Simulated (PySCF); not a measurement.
Electron correlation in Tl (thallium, neutral)

[Xe] 4f14 5d10 6s1 6p2, high-spin 4P determinant (an excited configuration). Computed with PySCF 2.14 in ANO-RCC-VTZP, with the spin-free X2C one-electron Hamiltonian (Gaussian nucleus). Frozen: [Xe] 4f14 5d10; 3 electrons correlated.

```tsv
level	correlation energy (mhartree)
CCSD	-8.67
(T)	-0.04
CCSD(T)	-8.71
```

Diagnostics: T1 = 0.0032, D1 = 0.0050, largest double amplitude 0.056.

Question: Is a single reference adequate?

Answer: Yes, within this model without spin-orbit coupling: T1 lies below 0.03 and no double amplitude reaches 0.07.

Spin-orbit coupling is strong in this species, so the high-spin LS determinant is a model state.
